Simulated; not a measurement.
The numbers below are computed, except where a source is named.
The rubidium ion Rb21+, configuration [He] 2s2 2p5.75 3s2 3p4 4s0.25 (fractional occupations, a model configuration). Level of theory: Dirac Kohn-Sham, RPBE, spin-unpolarised, spherical densities, point nucleus; open shells fill j = l - 1/2 first (a radial shooting solver on a logarithmic mesh with Libxc functionals).

Radial electron density D(r) = 4 pi r^2 rho(r):

r (bohr),D(r) (e/bohr)
0.002481,2.781
0.002797,3.422
0.003154,4.199
0.003585,5.204
0.004042,6.339
0.004557,7.688
0.005138,9.278
0.005793,11.14
0.006531,13.29
0.007364,15.74
0.008303,18.50
0.009362,21.56
0.01056,24.88
0.0119,28.39
0.01342,32.00
0.01513,35.58
0.01706,38.95
0.01923,41.93
0.02169,44.31
0.02465,45.96
0.02779,46.55
0.03133,46.15
0.03533,44.85
0.03983,42.91
0.04491,40.74
0.05063,38.87
0.05709,37.87
0.06437,38.20
0.07258,40.06
0.08183,43.26
0.09226,47.14
0.104,50.65
0.1173,52.55
0.1322,51.80
0.1491,47.93
0.1695,40.82
0.1911,32.72
0.2154,25.07
0.2429,19.54
0.2739,16.95
0.3088,16.91
0.3482,18.00
0.3925,18.48
0.4426,17.17
0.499,14.02
0.5626,9.926
0.6344,6.098
0.7153,3.315
0.8064,1.680
0.9093,0.8544
1.025,0.4492
1.165,0.2169
1.314,0.09416
1.481,0.03256
1.67,0.008538
1.883,0.001635
2.123,0.0002207

D(r) has 3 maxima, at r = 0.0280, 0.121, 0.383 bohr, and minima at 0.0589, 0.290 bohr, inside which lie 2.10, 10.20 electrons.

Time and hardware: the calculation behind this needed 0.09 s on one thread of Arm Neoverse N1. The host was shared with other jobs.
